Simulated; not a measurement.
Input:

Input:
```yaml
crystal:
  periodic: [false, false, false]
  atoms:
    - {symbol: Sr, position_ang: [0.00000000, 0.00000000, 0.00000000]}
basis:
  gaussian:
    orbitals: def2-TZVPD
hamiltonian:
  xc: {name: r2SCAN}
total_charge: 1
magnetization: {spin_polarized: true, initial_magnetization: 1}
scf: {lower_state_search: full}
```

**Question.** What final total energy does it print?

**Answer.** -30.48901 Eh (r2SCAN/def2-TZVPD). The basis has 33 functions.
